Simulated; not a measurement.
Reactions of AlH$_{5}$SeSi, SMILES `[AlH2][Se][SiH3]`.

Program: an electronic-structure code. Geometries: PBE0-D4/def2-TZVP. ΔE: electronic, gas phase. CCSD(T)/CBS adds triple-zeta CCSD(T) − MP2 to the extrapolated MP2 energy (def2 sets, frozen cores). This one scheme is used for every species. Double bonds are as drawn, so ΔE can hold a change between cis and trans. DFT in def2-TZVPP. def2 core potentials past Kr. For Ga, Ge, Se, Sn outer-core shells are correlated without core-valence functions, which leaves a few kJ/mol of doubt a bond. Scalar relativity is left out up to krypton. Each species was taken in one conformer, which may not be the lowest. Close contacts that the SMILES don't draw, and that count in the energies: Al···F 2.01 Å in `FC[Se][AlH2]`; Cl···Al 2.60 Å in `O[B]([AlH2])CCl`.

| reaction | PBE0-D4 (kJ/mol) | PBE-D4 (kJ/mol) |
| --- | --- | --- |
| `[AlH2][Se][SiH3]` + `C=NC` → `C/N=C\[Se][AlH2]` + SiH₄ | 94 | 82 |
| `[AlH2][Se][SiH3]` + `FC[CH](F)[SnH3]` → `F[CH]([SiH3])[SnH3]` + `FC[Se][AlH2]` | 109 | 102 |
| `[AlH2][Se][SiH3]` + `O[B]([GeH3])CCl` → `O[B]([AlH2])CCl` + `[SiH3][Se][GeH3]` | 73 | 71 |
| `[AlH2][Se][SiH3]` + H₂O → `[OH][AlH2]` + `[SiH3][SeH]` | 1 | -2 |
| `[AlH2][Se][SiH3]` + `BC=C` → `B/C=C/[Se][SiH3]` + `[AlH3]` | 159 | 147 |
| `[AlH2][Se][SiH3]` + CH₄ → `C[Se][AlH2]` + SiH₄ | 126 | 121 |
| `[AlH2][Se][SiH3]` + `[Cl][GaH2]` → `[SiH3][Se][GaH][Cl]` + `[AlH3]` | 24 | 23 |
| `[AlH2][Se][SiH3]` + `CN[SiH3]` → `CN([SiH3])[SiH3]` + `[AlH2][SeH]` | 17 | 17 |
| `[AlH2][Se][SiH3]` + `C[SeH]` → `C[Se][Se][SiH3]` + `[AlH3]` | 116 | 108 |
| `[AlH2][Se][SiH3]` + `[OH][Ga]([OH])[SH]` → `[OH][Ga]([SH])[O][SiH3]` + `[AlH2][SeH]` | -25 | -21 |

(1) Give the CCSD(T)/CBS values in the same order. (An estimate is asked.)

Largest T1 diagnostic: 0.014, for `[OH][Ga]([OH])[SH]`.

## Answers

(1) The calculation gave: 97, 100, 81, -3, 165, 125, 21, 11, 119, -34 kJ/mol.

Wall-clock times of runs on species here (3 to 13 atoms): PBE-D4/def2-TZVPP single point (27 runs), 0.25 to 4.6 s each on 2 to 4 threads; PBE0-D4/def2-TZVP vibrational analysis (20 runs), 0.8 s to 6.5 min each on 2 to 4 threads, plus one NVIDIA H100 GPU for one of the runs. They ran on various AMD EPYC, Arm Neoverse and Intel Xeon processors (where recorded). Some hosts and some GPUs were shared with other jobs. The program was a development build.
